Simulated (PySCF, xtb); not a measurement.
B(CCH)(H)(Me) (C3H5B), SMILES C#CBC.

Harmonic wavenumbers (cm⁻¹) from GFN2-xTB in xtb at its own minimum, in rising order: 43, 161, 254, 424, 593, 655, 692, 779, 824, 927, 1008, 1185, 1377, 1479, 1489, 2192, 2616, 2988, 3021, 3040, 3358.

### Question
What does PBE-D3(BJ)/def2-SVP in PySCF 2.14.0 give at its own minimum? (Estimate from the structure and the level; the computed values follow.)

### Answer
27, 177, 264, 467, 606, 613, 721, 758, 890, 900, 1003, 1170, 1252, 1371, 1384, 2086, 2520, 2952, 3022, 3088, 3392. Paired by order, the mean absolute difference is 46 cm⁻¹ and the zero-point energies are 41.6 and 41.0 kcal/mol.
